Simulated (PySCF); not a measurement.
F3H3Si2. Atoms are numbered in the order given.

```xyz
8

F      1.2917     0.7458    -1.0257
Si     0.0000     0.0000    -0.4265
F     -1.2917     0.7458    -1.0257
F      0.0000    -1.4916    -1.0257
Si     0.0000     0.0000     1.8961
H      0.0000     1.4129     2.3730
H      1.2236    -0.7065     2.3730
H     -1.2236    -0.7065     2.3730
```
Charge 0, spin multiplicity 1.

Coordinates come from a PBE0-D3(BJ)/def2-SVP optimisation.

Level of theory: PBE/def2-TZVP (PySCF).

ESP charges are fitted to the potential on shells at 1.4 to 2.0 van der Waals radii. Atomic charges (e):

```
atom  Löwdin    IAO     ESP fit  meta-Löwdin  Mulliken
----  ------  -----  ----------  -----------  --------
F1      0.05  -0.50  (withheld)        -0.46     -0.26
Si2    -0.22   1.53  (withheld)         1.40      0.80
F3      0.05  -0.50  (withheld)        -0.46     -0.26
F4      0.05  -0.50  (withheld)        -0.46     -0.26
Si5     0.12   0.19  (withheld)         0.12     -0.04
H6     -0.01  -0.07  (withheld)        -0.04      0.01
H7     -0.01  -0.07  (withheld)        -0.04      0.01
H8     -0.01  -0.07  (withheld)        -0.04      0.01
```

Question: Complete the blanks. (Estimate from the structure and the level; the computed values follow.)

Answer: 
- F1, ESP fit: -0.23
- Si2, ESP fit: 0.69
- F3, ESP fit: -0.23
- F4, ESP fit: -0.23
- Si5, ESP fit: -0.10
- H6, ESP fit: 0.03
- H7, ESP fit: 0.03
- H8, ESP fit: 0.03

Computed Mayer and Wiberg (Löwdin basis) orders of the bonds:
```
bond     Mayer  Wiberg
-------  -----  ------
F1–Si2    1.17    1.76
Si2–F3    1.17    1.76
Si2–F4    1.17    1.76
Si2–Si5   0.94    1.10
Si5–H6    0.93    0.95
Si5–H7    0.93    0.95
Si5–H8    0.93    0.95
```
